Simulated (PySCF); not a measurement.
The PySCF input for the cation C2H3+, run as a closed-shell singlet, with the bond between C2 and H4 stretched to 1.6 times its length (not a relaxed structure):
```python
from pyscf import gto, scf, dft

mol = gto.M(
    atom='''
C     0.67175105   -0.09177650    0.01549365
C    -0.55011152    0.07515777   -0.01268809
H     1.73358218   -0.23684682    0.03998434
H    -1.45373549    1.58525790   -0.08011974
H    -1.34854289   -0.68241113   -0.00198485
''',
    basis='def2-svp',
    charge=1,
    verbose=4,
)

mf = dft.RKS(mol)
mf.xc = 'r2scan'
mf.kernel()
```

Task: What is the computed number of basis functions (R2SCAN/def2-SVP in PySCF)?

Result: 43

Task: What is the computed HOMO-LUMO gap (R2SCAN/def2-SVP)?

Result: 3.06 eV

Task: What Mulliken (on the basis functions themselves) charges in atom order does R2SCAN/def2-SVP give?

Result: C1 0.28, C2 -0.16, H3 0.19, H4 0.43, H5 0.26

Task: What is the computed total energy (R2SCAN/def2-SVP)?

Result: -77.380709 Ha
